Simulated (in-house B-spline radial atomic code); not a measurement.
Spin-orbit splittings of orbital energies (j = l + 1/2 less j = l - 1/2) and ratios of mean radii (lower j over upper j) along the 59-electron series, configuration [Kr] 4d10 4f13. Computed with a B-spline radial code for spherical atoms: Dirac-Hartree-Fock, average of the configuration, finite nuclei.

```json
{"ion": "Hg21+", "Z": "80", "splitting of 3p (eV)": "438.94", "radius ratio of 3p": "0.9158", "splitting of 4f (eV)": "4.6903", "radius ratio of 4f": "0.98893", "splitting of 4p (eV)": "109.45", "radius ratio of 4p": "0.92928"}
{"ion": "Tl22+", "Z": "81", "splitting of 3p (eV)": "467.17", "radius ratio of 3p": "0.91344", "splitting of 4f (eV)": "5.1391", "radius ratio of 4f": "0.98879", "splitting of 4p (eV)": "117.46", "radius ratio of 4p": "0.92766"}
{"ion": "Pb23+", "Z": "82", "splitting of 3p (eV)": "496.91", "radius ratio of 3p": "0.91102", "splitting of 4f (eV)": "5.6167", "radius ratio of 4f": "0.98864", "splitting of 4p (eV)": "125.97", "radius ratio of 4p": "0.926"}
{"ion": "Bi24+", "Z": "83", "splitting of 3p (eV)": "528.26", "radius ratio of 3p": "0.90856", "splitting of 4f (eV)": "6.1243", "radius ratio of 4f": "0.98847", "splitting of 4p (eV)": "135", "radius ratio of 4p": "0.9243"}
{"ion": "Po25+", "Z": "84", "splitting of 3p (eV)": "561.28", "radius ratio of 3p": "0.90604", "splitting of 4f (eV)": "6.6631", "radius ratio of 4f": "0.9883", "splitting of 4p (eV)": "144.57", "radius ratio of 4p": "0.92256"}
{"ion": "At26+", "Z": "85", "splitting of 3p (eV)": "596.06", "radius ratio of 3p": "0.90348", "splitting of 4f (eV)": "7.2343", "radius ratio of 4f": "0.98811", "splitting of 4p (eV)": "154.7", "radius ratio of 4p": "0.92077"}
{"ion": "Rn27+", "Z": "86", "splitting of 3p (eV)": "632.67", "radius ratio of 3p": "0.90086", "splitting of 4f (eV)": "7.839", "radius ratio of 4f": "0.98791", "splitting of 4p (eV)": "165.43", "radius ratio of 4p": "0.91895"}
{"ion": "Fr28+", "Z": "87", "splitting of 3p (eV)": "671.22", "radius ratio of 3p": "0.89819", "splitting of 4f (eV)": "8.4785", "radius ratio of 4f": "0.98771", "splitting of 4p (eV)": "176.79", "radius ratio of 4p": "0.91708"}
{"ion": "Ra29+", "Z": "88", "splitting of 3p (eV)": "711.79", "radius ratio of 3p": "0.89546", "splitting of 4f (eV)": "9.1541", "radius ratio of 4f": "0.9875", "splitting of 4p (eV)": "188.8", "radius ratio of 4p": "0.91516"}
{"ion": "Ac30+", "Z": "89", "splitting of 3p (eV)": "754.5", "radius ratio of 3p": "0.89267", "splitting of 4f (eV)": "9.8669", "radius ratio of 4f": "0.98727", "splitting of 4p (eV)": "201.51", "radius ratio of 4p": "0.91319"}
{"ion": "Th31+", "Z": "90", "splitting of 3p (eV)": "799.41", "radius ratio of 3p": "0.88983", "splitting of 4f (eV)": "10.618", "radius ratio of 4f": "0.98705", "splitting of 4p (eV)": "214.94", "radius ratio of 4p": "0.91118"}
```

Task: With what power of Z does the column «splitting of 3p (eV)» change over this range?

Result: A fit of the logarithm of its size against log Z from Z = 80 to 90 has slope 5.09. An unscreened hydrogenic electron would give 4 at low Z; screening and relativity both raise the apparent power.

Cost: 11 timed runs behind this needed 0.71 to 1.5 s of wall time each (median 0.99 s), on one thread (processor not recorded).
